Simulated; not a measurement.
Results of a calculation; reference values are marked as such.
Bk I, configuration [Rn] 5f8 7s2 7p1 (not the ground configuration).

Code: a radial shooting solver on a logarithmic mesh with Libxc functionals. Model: Dirac Kohn-Sham, PBE, spin-unpolarised, spherical densities, finite nucleus; open shells fill j = l - 1/2 first; Fermi nuclear charge, rms radius 5.82 fm (estimated from 0.836 A^(1/3) + 0.57 fm).

Energy parts (eV):
total: -876181.06
kinetic: 1104776.40
electron-nucleus: -2290426.16
Hartree: 323846.97
exchange-correlation: -14378.28

Orbitals (lengths in bohr, moments of r in powers of bohr; r(max) is where P^2 peaks; r(90%) holds 90 % of the orbital's charge):
| orbital | occ. | eigenvalue (eV) | <r^4> | r(max) | <1/r> | r(90%) | small-component weight |
|---|---|---|---|---|---|---|---|
| 1s1/2 | 2 | -131704.9 | 1.474e-07 | 0.007361 | 135.0 | 0.0235 | 1.44e-01 |
| 2s1/2 | 2 | -25110.37 | 0.00001943 | 0.04472 | 34.58 | 0.0827 | 3.44e-02 |
| 2p1/2 | 2 | -24290.71 | 0.00001089 | 0.03138 | 34.60 | 0.0712 | 3.46e-02 |
| 2p3/2 | 4 | -19294.69 | 0.00002260 | 0.04098 | 24.24 | 0.0857 | 2.86e-02 |
| 3s1/2 | 2 | -6449.408 | 0.0006894 | 0.1266 | 12.50 | 0.201 | 1.19e-02 |
| 3p1/2 | 2 | -6067.953 | 0.0005773 | 0.1167 | 12.43 | 0.193 | 1.19e-02 |
| 3p3/2 | 4 | -4900.900 | 0.0009810 | 0.1356 | 9.677 | 0.220 | 1.01e-02 |
| 3d3/2 | 4 | -4295.715 | 0.0006120 | 0.1039 | 9.581 | 0.196 | 9.99e-03 |
| 3d5/2 | 6 | -4066.374 | 0.0007098 | 0.1088 | 9.058 | 0.203 | 9.56e-03 |
| 4s1/2 | 2 | -1697.158 | 0.01362 | 0.2809 | 5.367 | 0.421 | 4.41e-03 |
| 4p1/2 | 2 | -1520.898 | 0.01364 | 0.2762 | 5.262 | 0.422 | 4.31e-03 |
| 4p3/2 | 4 | -1208.557 | 0.02191 | 0.3123 | 4.319 | 0.474 | 3.62e-03 |
| 4d3/2 | 4 | -928.2972 | 0.02227 | 0.2993 | 4.144 | 0.478 | 3.41e-03 |
| 4d5/2 | 6 | -871.9532 | 0.02528 | 0.3094 | 3.960 | 0.494 | 3.25e-03 |
| 4f5/2 | 6 | -502.8512 | 0.02461 | 0.2599 | 3.713 | 0.491 | 2.91e-03 |
| 4f7/2 | 8 | -487.5216 | 0.02614 | 0.2642 | 3.644 | 0.499 | 2.84e-03 |
| 5s1/2 | 2 | -389.4661 | 0.2297 | 0.5756 | 2.420 | 0.849 | 1.49e-03 |
| 5p1/2 | 2 | -318.0204 | 0.2684 | 0.5888 | 2.309 | 0.884 | 1.39e-03 |
| 5p3/2 | 4 | -239.4633 | 0.4357 | 0.6616 | 1.952 | 0.997 | 1.14e-03 |
| 5d3/2 | 4 | -134.4321 | 0.6922 | 0.7049 | 1.733 | 1.12 | 9.33e-04 |
| 5d5/2 | 6 | -122.7116 | 0.7986 | 0.7281 | 1.661 | 1.16 | 8.78e-04 |
| 5f5/2 | 6 | -10.1180 | 6.136 | 0.8839 | 1.145 | 1.87 | 4.50e-04 |
| 5f7/2 | 2 | -8.5714 | 7.301 | 0.9019 | 1.111 | 1.94 | 4.28e-04 |
| 6s1/2 | 2 | -59.5225 | 5.457 | 1.210 | 1.017 | 1.88 | 3.66e-04 |
| 6p1/2 | 2 | -38.2399 | 8.742 | 1.311 | 0.9047 | 2.11 | 2.94e-04 |
| 6p3/2 | 4 | -25.5060 | 16.95 | 1.514 | 0.7508 | 2.49 | 2.13e-04 |
| 7s1/2 | 2 | -5.6039 | 347.6 | 3.133 | 0.3447 | 5.32 | 4.46e-05 |
| 7p1/2 | 1 | -2.3479 | 1106 | 3.941 | 0.2623 | 7.11 | 2.46e-05 |
| 7p3/2 | 0 | -1.5059 | 2333 | 4.676 | 0.2175 | 8.58 | 1.71e-05 |

The highest occupied level is 7p1/2 at -2.348 eV. The density falls to 0.001 e/bohr^3 at r = 5.41 bohr.

Cost: the calculation behind this took 0.16 s of wall time on one thread (processor not recorded).
